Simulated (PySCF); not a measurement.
# Frontier orbitals and the lowest excitations

Compound: C₅H₆O₂.
Structure used (GFN2-xTB), in Å, numbered top down from 1:
```xyz
13
C5H6O2 angstrom
O     -2.4077    0.0574   -0.8714
C     -1.6952   -0.3377    0.2800
C     -0.2217   -0.1148    0.1516
C      0.8347   -0.9747    0.1072
C      1.9939   -0.1728   -0.0382
C      1.5555    1.1123   -0.0780
O      0.2174    1.1609    0.0371
H     -2.1917    0.9781   -1.0606
H     -2.0720    0.2034    1.1626
H     -1.8908   -1.4035    0.4083
H      0.7954   -2.0423    0.1720
H      3.0071   -0.5119   -0.1052
H      2.0708    2.0461   -0.1831
```

Level of theory: TDDFT wB97X-D/def2-SVPD, vertical, gas phase, core orbitals frozen in the response in PySCF 2.14.0, density-fitted response routines.

Kohn–Sham orbitals with the atoms that hold most of them (Löwdin shares over 4%, at most four atoms; ? is withheld):

```
orbital  ε (eV)                            atoms
 HOMO-3  -11.94    O1 50%, C2 20%, H10 8%, C3 7%
 HOMO-2  -10.20    C5 27%, C4 27%, O7 24%, C3 8%
 HOMO-1  -10.16                                ?
   HOMO       ?                                ?
   LUMO    1.71   C6 18%, C3 17%, O7 16%, C4 12%
 LUMO+1    2.34   O7 14%, C6 14%, C2 11%, C5 10%
 LUMO+2    2.92  C5 20%, O1 16%, H12 12%, C6 10%
```

Question: Give the leading atoms of the HOMO.

Answer: C6 (bonded to C, O and H) 26%; C3 (bonded to 2 C and O) 26%; C4 (bonded to 2 C and H) 15%; C5 (bonded to 2 C and H) 15%.

Question: Which atoms hold the HOMO-1, and with what shares?

Answer: O1 (bonded to C and H) 65%; C2 (bonded to C, O and 2 H) 13%; H9 (bonded to C) 8%; C3 (bonded to 2 C and O) 6%. By element: oxygen 65% or more, carbon 19% or more, hydrogen 8% or more.

Question: What is the HOMO energy, and the HOMO–LUMO gap?

Answer: ε(HOMO) = -8.50 eV; the gap is 10.21 eV (0.3752 hartree).

Question: The HOMO–LUMO gap is 10.21 eV. Where does the response calculation put the lowest singlet, and from which orbitals?

Answer: S1 is at 6.12 eV (f = 0.240), 4.09 eV below the gap, made of HOMO→LUMO (96%). Without the coupling terms of the response equations the lowest excitation would equal the gap.

Question: One configuration dominates each of S1, S2 and S4. Which, and how do the shares of the two leading atoms of either orbital change from the occupied to the empty one?

Answer: 
- S1 (6.12 eV, f 0.240), HOMO→LUMO (96%): C6 26% → 18%, C3 26% → 17%
- S2 (6.73 eV, f 0.0046), HOMO→LUMO+1 (89%): C6 26% → 14%, C3 26% → at most 11%, O7 at most 15% → 14%
- S4 (7.25 eV, f 0.0030), HOMO-1→LUMO (82%): O1 65% → at most 13%, C2 13% → at most 13%, C6 at most 6% → 18%, C3 6% → 17%

The run took 31 s of wall time on x86-64 server, one thread, shared host.

One conformer stands for the species.
